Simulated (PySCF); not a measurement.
A species of formula C6H13NSi2 has this rotational fingerprint, computed with PBE0/pcSseg-1 in PySCF (dipole) on a GFN2-xTB geometry, gas phase:

| Item | Value |
| --- | --- |
| Rotational constants | A = 2304, B = 735.7, C = 619.5 MHz |
| Dipole components | \|μa\| = 0.04 D, \|μb\| = 0.23 D, \|μc\| = 1.06 D |
| Inertial defect | -90.45 u·Å² |
| κ | -0.86 |

Question: Which structure is it? (One computed conformer of each.)
A. `[CH2:1]=[N:2][CH2:3][C@@H:4]1[CH2:5][SiH2:6][CH:7]=[C:8]1[SiH3:9]` with C1–N2–C3–C4 127°, N2–C3–C4–C5 176°, C3–C4–C5–Si6 -99°, C4–C5–Si6–C7 -16°, C5–Si6–C7–C8 9°, C3–C4–C8–C7 107°
B. `[CH:1]1=[CH:2][Si@@H:3]([NH:4][CH:5]2[CH2:6][CH2:7]2)[SiH2:8][CH2:9]1` with C2–Si3–N4–C5 172°, Si3–N4–C5–C6 5°, C1–C2–Si3–N4 -131°, N4–C5–C6–C7 -111°, C2–Si3–Si8–C9 7°, Si3–Si8–C9–C1 -8°
C. `[CH2:1]=[CH:2][CH2:3][NH:4][Si@@H:5]1[CH:6]=[CH:7][CH2:8][SiH2:9]1` with C1–C2–C3–N4 0°, C2–C3–N4–Si5 85°, C3–N4–Si5–C6 174°
D. `[CH2:1]=[CH:2]/[CH:3]=[CH:4]/[C:5](=[CH2:6])[N:7]([SiH3:8])[SiH3:9]` with C1–C2–C3–C4 -178°, C3–C4–C5–C6 -166°
E. `[CH2:1]=[CH:2][SiH2:3][CH2:4][N:5]([SiH3:6])[C:7]1=[CH:8][CH2:9]1` with C1–C2–Si3–C4 119°, C2–Si3–C4–N5 172°, Si3–C4–N5–Si6 95°, C4–N5–C7–C8 -5°
F. `[CH3:1][Si@:2]([SiH3:3])([C:4]#[N:5])[CH:6]1[CH2:7][CH2:8][CH2:9]1` with C1–Si2–C6–C7 -178°, Si2–C6–C7–C8 103°, C6–C7–C8–C9 13°, C7–C8–C9–C6 -13°, Si2–C6–C9–C8 -104°

Answer: B. It is C1=C[Si@@H](NC2CC2)[SiH2]C1, an asymmetric top, point group C1. The candidates at the same level (rigid rotor, commonest isotopes):

```json
{"SMILES": "C1=C[Si@@H](NC2CC2)[SiH2]C1", "A (MHz)": "2304", "B (MHz)": "735.7", "C (MHz)": "619.5", "μa (D)": "0.04", "μb (D)": "0.23", "μc (D)": "1.06", "Δ (u·Å²)": "-90.45", "point group": "C1", "rotor": "asymmetric top"}
{"SMILES": "C=CCN[Si@@H]1C=CC[SiH2]1", "A (MHz)": "2546", "B (MHz)": "626.5", "C (MHz)": "553.5", "μa (D)": "0.34", "μb (D)": "0.32", "μc (D)": "0.64", "Δ (u·Å²)": "-92.10", "point group": "C1", "rotor": "near-prolate asymmetric top"}
{"SMILES": "C=NC[C@@H]1C[SiH2]C=C1[SiH3]", "A (MHz)": "1820", "B (MHz)": "862.6", "C (MHz)": "642.8", "μa (D)": "0.83", "μb (D)": "2.67", "μc (D)": "0.29", "Δ (u·Å²)": "-77.47", "point group": "C1", "rotor": "asymmetric top"}
{"SMILES": "C[Si@]([SiH3])(C#N)C1CCC1", "A (MHz)": "1281", "B (MHz)": "883.0", "C (MHz)": "775.5", "μa (D)": "3.08", "μb (D)": "1.80", "μc (D)": "2.23", "Δ (u·Å²)": "-315.05", "point group": "C1", "rotor": "asymmetric top"}
{"SMILES": "C=C[SiH2]CN([SiH3])C1=CC1", "A (MHz)": "1894", "B (MHz)": "610.2", "C (MHz)": "494.8", "μa (D)": "1.43", "μb (D)": "1.12", "μc (D)": "0.57", "Δ (u·Å²)": "-73.74", "point group": "C1", "rotor": "asymmetric top"}
{"SMILES": "C=C/C=C/C(=C)N([SiH3])[SiH3]", "A (MHz)": "1615", "B (MHz)": "653.6", "C (MHz)": "602.1", "μa (D)": "0.33", "μb (D)": "0.18", "μc (D)": "0.11", "Δ (u·Å²)": "-246.75", "point group": "C1", "rotor": "asymmetric top"}
```

`C=CCN[Si@@H]1C=CC[SiH2]1` has B 15 % too low; `C=C[SiH2]CN([SiH3])C1=CC1` has C 20 % too low; `C=NC[C@@H]1C[SiH2]C=C1[SiH3]` has A 21 % too low; `C=C/C=C/C(=C)N([SiH3])[SiH3]` has A 30 % too low; `C[Si@]([SiH3])(C#N)C1CCC1` has A 44 % too low. No structure here is proved a minimum.

Timing: 6 timed runs behind this (PBE0/pcSseg-1 NMR shielding; inputs of 22 atoms) needed 56 s to 2.1 min of wall time each (median 98 s), on one thread of various AMD EPYC, Arm Neoverse and Intel Xeon processors. The hosts were shared with other jobs.
